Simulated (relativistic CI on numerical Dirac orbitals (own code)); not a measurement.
## Slater and spin-orbit integrals, Fr⁴⁹⁺

Calculated at this level of theory: Dirac-Coulomb-Breit CI, KLI orbitals optimised for each configuration, a model potential for QED, unscaled Slater integrals (own radial code, finite nucleus).

Slater integrals F^k, G^k are unscaled and averaged over j, outside the closed core [Ar] 3d10; ζ comes from projecting the Hamiltonian with its Breit term on Σ l·s of the shell.

- 4s2 4p6 4d2: F^2(4d,4d) = 302320, F^4(4d,4d) = 206130, ζ(4d) = 144360 cm⁻¹; <r>(4d) = 0.33, <r^2>(4d) = 0.1246 (bohr units).
- 4s2 4p6 4d 4f: ζ(4d) = 144210, F^2(4d,4f) = 305770, F^4(4d,4f) = 198280, G^1(4d,4f) = 297440, G^3(4d,4f) = 210310, G^5(4d,4f) = 156150, ζ(4f) = 28977 cm⁻¹; <r>(4d) = 0.3302, <r^2>(4d) = 0.1248, <r>(4f) = 0.3033, <r^2>(4f) = 0.1038 (bohr units).
- 4s2 4p5 4d3: ζ(4p) = 1.1697e+06, F^2(4d,4d) = 302270, F^4(4d,4d) = 206090, F^2(4p,4d) = 301580, G^1(4p,4d) = 371040, G^3(4p,4d) = 238360, ζ(4d) = 143900 cm⁻¹; <r>(4p) = 0.3311, <r^2>(4p) = 0.1244, <r>(4d) = 0.33, <r^2>(4d) = 0.1246 (bohr units).

Give the Racah parameters of the d shell in 4s2 4p6 4d2.

B = F²/49 − 5F⁴/441 = 3833 cm⁻¹ and C = 35F⁴/441 = 16359 cm⁻¹.

Averages of the first 10 configurations, taken without configuration mixing, which lowers the lowest level and can move excited configurations by several eV; other configurations of the list can lie among them:

```
 Configuration  Parity  States  Average energy above the lowest level (eV)
   4s2 4p6 4d2    even      45                                        60.2
 4s2 4p6 4d 4f     odd     140                                       336.9
   4s2 4p5 4d3     odd     720                                       373.9
4s2 4p5 4d2 4f    even    3780                                       647.7
    4s 4p6 4d3    even     240                                       671.1
 4s 4p6 4d2 4f     odd    1260                                       945.1
 4s2 4p6 4d 5s    even      20                                       857.5
 4s2 4p6 4f 5s     odd      28                                      1133.5
 4s2 4p6 4d 5p     odd      60                                       987.4
   4s2 4p6 4f2    even      91                                       617.2
```

Cost: the calculation behind this took 1.1 s of wall time on one thread of Arm Neoverse V2. The host was shared with other jobs.
